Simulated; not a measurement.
C2H6FGa, SMILES `C[CH](F)[GaH2]`. Total charge 0; spin multiplicity 1.

Cartesian coordinates in Å:
```
C -0.0600 0.7489 1.1052
C -0.4324 -0.3985 0.2077
F 0.1069 -1.5947 0.7494
Ga 0.3740 -0.4245 -1.6291
H -0.4130 0.5804 2.1273
H 1.0210 0.9034 1.1341
H -0.5223 1.6701 0.7372
H -1.5170 -0.5406 0.1970
H -0.4034 -1.0472 -2.8426
H 1.8460 0.1028 -1.7861
```

(1) What are the harmonic wavenumbers in cm⁻¹ at PBE0-D4/def2-TZVP (finite differences of forces, unscaled)? (An estimate is asked.)

(2) Is this a minimum?

(3) Give the ideal-gas thermochemistry at 298.15 K and 1 bar (rigid rotor, harmonic oscillator; point group C1, symmetry number 1).

(4) Rotational constants (cm⁻¹)?

Answers

(1) Computed: 55, 132, 208, 247, 366, 479, 569, 618, 747, 877, 983, 1055, 1136, 1251, 1342, 1399, 1465, 1492, 1961, 1969, 3036, 3063, 3107, 3123.

(2) Yes, all 24 modes are real.

(3) Zero-point energy 183.5 kJ/mol; H(298) − E = 203.2 kJ/mol; entropy 340.3 J/(mol·K), of which translation 168.4, rotation 109.8, vibration 62.1; G(298) − E = 101.8 kJ/mol. Modes under 100 cm⁻¹ are hindered rotations or soft bends, so the harmonic entropy is rough.

(4) 0.2797, 0.0912, 0.07486.

Wall-clock times of runs on this molecule (10 atoms): PBE0-D4/def2-TZVP relaxation, 51 s; PBE0-D4/def2-TZVP vibrational analysis, 1.9 min. They ran on 4 threads of Arm Neoverse V1. The hosts were shared, and the program was a development build.
